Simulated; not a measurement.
Two structures of CH7NO2Si, singlet, reached by relaxing down either side of one saddle point (PBE0-D4/def2-TZVP). Energies are electronic, without zero-point energy. Program: an electronic-structure code. Basis: def2-TZVPP and def2-QZVPP. Cores are frozen in the correlated methods. Extrapolation: Hartree–Fock as exp(−7.88 √X), correlation as X^−2.97. First:

| atom | x (Å) | y (Å) | z (Å) |
| --- | --- | --- | --- |
| H1 | -0.3109 | -1.1780 | -1.2046 |
| O2 | -0.2428 | -1.2284 | -0.2143 |
| C3 | 0.0658 | -0.0249 | 0.2575 |
| Si4 | 0.2414 | 0.0014 | 2.1527 |
| N5 | 0.2176 | 0.9718 | -0.5250 |
| H6 | -0.0327 | 0.3416 | -2.2628 |
| O7 | -0.2249 | -0.4688 | -2.7866 |
| H8 | 1.3259 | -0.9221 | 2.5647 |
| H9 | -1.0392 | -0.4119 | 2.7763 |
| H10 | 0.5761 | 1.3954 | 2.5407 |
| H11 | 0.4546 | 1.8184 | -0.0213 |
| H12 | -1.0310 | -0.2944 | -3.2773 |

Second:

H1  (-0.372, -1.097, -2.012)
O2  (-0.295, -1.230, -0.158)
C3  (0.029, -0.131, 0.286)
Si4  (0.255, 0.031, 2.186)
N5  (0.228, 0.942, -0.496)
H6  (0.107, 0.842, -1.503)
O7  (-0.293, -0.588, -2.842)
H8  (1.317, -0.918, 2.597)
H9  (-1.034, -0.321, 2.824)
H10  (0.644, 1.419, 2.562)
H11  (0.505, 1.822, -0.102)
H12  (-1.090, -0.769, -3.342)
(Å)

(1) Which bonds change from the first to the second?

(2) Give the saddle point's structure and its height above each. (Judge from chemistry; the value comes from the calculation.)

The T1 diagnostic stays at or below 0.016.

## Answers

(1) CH₅NOSi ([NH][C]([OH])[SiH3]) + H₂O → CH₅NOSi ([NH2][C]([O])[SiH3]) + H₂O; bonds formed: H1–O7, N5–H6; bonds broken: H1–O2, H6–O7.

(2) Computed: 56.0 kJ/mol above the first and 90.7 kJ/mol above the second (CCSD(T) at an estimated basis limit (MP2 extrapolated from triple and quadruple zeta, plus CCSD(T) − MP2 in triple zeta)).
```xyz
12
angstrom
H -0.3037 -1.0811 -1.4773
O -0.2591 -1.2516 -0.2909
C 0.0504 -0.0975 0.1846
Si 0.2200 0.0020 2.0811
N 0.2304 0.9136 -0.6185
H 0.0321 0.4645 -1.8224
O -0.1951 -0.4650 -2.5389
H 1.3130 -0.9024 2.5099
H -1.0632 -0.4123 2.6965
H 0.5390 1.4050 2.4544
H 0.4782 1.7943 -0.1960
H -1.0421 -0.3694 -2.9825
```

Labels in which every atom is bracketed show which atoms are joined, not bond orders.

For scale, one of the runs: CCSD(T)/def2-TZVPP, 264 basis functions, launched by `dft run in.yaml --threads 8 --pin off --events-out ev --progress --plain --max-ram 19148MiB`. The run took 23 s on 8 CPU threads of an Intel Xeon 6975P-C (shared host), with 7.3 GiB of host memory at its peak.
